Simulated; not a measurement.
Input: A basis named .json is the Basis Set Exchange file of that set.

Input:
```yaml
crystal:
  periodic: [false, false, false]
  atoms:
    - {symbol: Si, position_ang: [-0.11768637, -0.23258415, -0.42092870]}
    - {symbol: Cl, position_ang: [2.20991103, 0.08069754, 0.41486555]}
    - {symbol: Cl, position_ang: [-2.14588497, 0.04289548, 0.01045670]}
    - {symbol: H, position_ang: [0.45605235, 0.93973109, 0.48026969]}
    - {symbol: H, position_ang: [0.10311367, 0.21536551, -1.81774620]}
basis:
  gaussian:
    orbitals: aug-cc-pV_D+d_Z.json
magnetization: {spin_polarized: true, initial_magnetization: 2}
correlation: {method: ccsd_t, electrons: outside_noble_gas}
output: {forces: true}
```

Task: What final total energy does it print?

Result: -1209.51322 Eh (CCSD(T)/aug-cc-pV(D+d)Z). The basis has 114 functions.
